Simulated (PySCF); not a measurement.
All values below come from TPSSh-D3(BJ)/def2-TZVP // TPSS-D3(BJ)/def2-SVP in PySCF. Isolated molecules, 0 K electronic values unless said otherwise. 

Reference species: [Cu(CO)(CH3)] (neutral, multiplicity 1).

The LUMO comes out as -2.68 eV and the charge on the central atom (meta-Löwdin) is 0.53 e.

Changed species: [Cu(C2H4)(H)] (L = C2H4, X = H; the reference has L = CO, X = CH3).

### Question
What does the change do to the LUMO and charge on the central atom (meta-Löwdin)?

### Answer
the LUMO rises by 0.47 eV, to -2.21 eV; the charge on the central atom (meta-Löwdin) drops by 0.14 e, to 0.39 e.
